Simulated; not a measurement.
Reactions of C₃H₅AlF₂, SMILES `C=C[CH2][Al]([F])[F]`.

Calculated with an electronic-structure code (gas phase, PBE0-D4/def2-TZVP geometries, no zero-point term in ΔE). CBS: MP2 limit from def2 TZ/QZ plus the TZ coupled-cluster correction, frozen cores. This one scheme is used for every species, atoms too. Functionals use def2-TZVPP. Open shells (•) are unrestricted, without spin–orbit coupling. Spin–orbit coupling would lower the free atoms: a little for Al, C, F. Each species was taken in one conformer, which may not be the lowest.

| reaction | B2PLYP (kJ/mol) | ωB97M-V (kJ/mol) | PBE-D4 (kJ/mol) |
| --- | --- | --- | --- |
| `C=C[CH2][Al]([F])[F]` + CH₄ → `C[CH2][Al]([F])[F]` + `C=C` | 24 | 29 | 34 |
| `C=C[CH2][Al]([F])[F]` + H₂O → `C=CCO` + `[F][AlH][F]` | 79 | 86 | 89 |
| `C=C[CH2][Al]([F])[F]` → Al• + 3 C• + 2 F• + 5 H• | 4576 | 4625 | 4709 |
| `C=C[CH2][Al]([F])[F]` + `C=CS` → `C=CCSC=C` + `[F][AlH][F]` | 34 | 40 | 39 |
| `C=C[CH2][Al]([F])[F]` + `OBS` → `C=CSBO` + `[CH3][Al]([F])[F]` | -1 | 6 | 1 |
| `C=C[CH2][Al]([F])[F]` + H₂ → `[CH3][Al]([F])[F]` + `C=C` | -68 | -58 | -50 |

Give the CCSD(T)/CBS values in the same order. (Best estimate.)

The calculation gave: 26, 89, 4628, 34, 3, -60 kJ/mol.

Largest T1 diagnostic: 0.018, for Al•.

Wall-clock times of runs on species here: PBE0-D4/def2-TZVP vibrational analysis (11 runs), 0.15 s to 2.7 min each. They ran on 2 to 4 threads of various AMD EPYC, Arm Neoverse and Intel Xeon processors (where recorded). Some shared hosts; development build.
